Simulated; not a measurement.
Values are calculated unless marked as measured or tabulated.
Sg II, configuration [Rn] 5f12 6d5 7s2 (not the ground configuration).

Level of theory: Dirac Kohn-Sham, PBE, spin-unpolarised, spherical densities, finite nucleus; open shells are shared between the two j in proportion to 2j + 1; Fermi nuclear charge, rms radius 5.97 fm (estimated from 0.836 A^(1/3) + 0.57 fm) (a radial shooting solver on a logarithmic mesh with Libxc functionals).

Energy parts (hartree):
part                        energy
total                  -40743.0188
kinetic                 54957.1812
electron-nucleus      -109793.1637
Hartree                 14720.5497
exchange-correlation     -627.5861

Orbitals (lengths in bohr, moments of r in powers of bohr; <r^-3> diverges for s and p1/2; r(90%) holds 90 % of the orbital's charge):
orbital     occ.  eigenvalue (hartree)  r(90%)  <r^-3>  small-component weight
1s1/2          2             -6068.761  0.0205       -                1.79e-01
2s1/2          2             -1201.537  0.0718       -                4.35e-02
2p1/2          2             -1167.321  0.0611       -                4.40e-02
2p3/2          4             -874.4142  0.0775   59900                3.45e-02
3s1/2          2             -317.2762   0.175       -                1.52e-02
3p1/2          2             -300.9042   0.167       -                1.53e-02
3p3/2          4             -230.9877   0.197   15850                1.25e-02
3d3/2          4             -205.3244   0.175    2859                1.24e-02
3d5/2          6             -192.5797   0.183    1995                1.17e-02
4s1/2          2             -88.14946   0.362       -                5.83e-03
4p1/2          2             -80.31606   0.361       -                5.74e-03
4p3/2          4             -60.84365   0.418    4518                4.66e-03
4d3/2          4             -48.57992   0.417   788.7                4.44e-03
4d5/2          6             -45.26044   0.432   532.1                4.20e-03
4f5/2          6             -29.12078   0.418   141.8                3.86e-03
4f7/2          8             -28.16792   0.425   129.8                3.76e-03
5s1/2          2             -22.01737   0.713       -                2.12e-03
5p1/2          2             -18.63971   0.734       -                2.02e-03
5p3/2          4             -13.31025   0.850    1230                1.59e-03
5d3/2          4              -8.36741   0.929   190.0                1.36e-03
5d5/2          6              -7.58585   0.967   125.6                1.27e-03
5f5/2    5.14286              -1.91370    1.26   22.49                8.46e-04
5f7/2    6.85714              -1.76839    1.29   20.15                8.11e-04
6s1/2          2              -3.94947    1.50       -                5.84e-04
6p1/2          2              -2.81919    1.64       -                4.97e-04
6p3/2          4              -1.81326    1.99   216.8                3.43e-04
6d3/2          2              -0.56942    2.89   18.86                1.77e-04
6d5/2          3              -0.49529    3.10   11.55                1.54e-04
7s1/2          2              -0.55725    3.87       -                9.00e-05

The highest occupied level is 6d5/2 at -13.478 eV. Summed over all electrons, <r^2> = 73.96 bohr^2, which gives a Langevin (diamagnetic) susceptibility term of -58.6 x 10^-6 cm^3/mol.

Timing: the run behind this took 0.22 s (wall time) on one thread (processor not recorded).
